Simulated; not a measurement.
Values are calculated unless marked as measured or tabulated.
Md2+, 99 electrons, occupied as [Rn] 5f11 7s2 (not the ground configuration).

Code: a radial shooting solver on a logarithmic mesh with Libxc functionals. Model: scalar-relativistic Kohn-Sham, exchange-only B88, spin-unpolarised, spherical densities, point nucleus.

Energy parts (eV):
| part | energy |
|---|---|
| total | -970046.42 |
| kinetic | 1199919.14 |
| electron-nucleus | -2507901.12 |
| Hartree | 353066.43 |
| exchange | -15130.87 |

Orbitals (lengths in bohr, moments of r in powers of bohr; r(max) is where P^2 peaks):
orbital	occ.	eigenvalue (eV)	r(max)
1s	2	-146733.0	0.006740
2s	2	-28492.15	0.04142
2p	6	-22726.29	0.03660
3s	2	-7420.275	0.1182
3p	6	-5855.645	0.1237
3d	10	-4705.817	0.1016
4s	2	-2008.622	0.2622
4p	6	-1500.537	0.2855
4d	10	-1062.423	0.2879
4f	14	-622.2097	0.2457
5s	2	-484.9109	0.5322
5p	6	-321.4076	0.5979
5d	10	-170.2538	0.6650
6s	2	-87.6173	1.105
6p	6	-48.4699	1.340
5f	11	-32.1547	0.7943
7s	2	-18.8307	2.658
6d	0	-17.3451	1.884
7p	0	-11.9289	3.505

The highest occupied level is 7s at -18.831 eV. The density falls to 0.001 e/bohr^3 at r = 4.37 bohr. Summed over all electrons, <r^2> = 64.43 bohr^2, which gives a Langevin (diamagnetic) susceptibility term of -51 x 10^-6 cm^3/mol.

The calculation behind this took 0.2 s on one thread (processor not recorded).
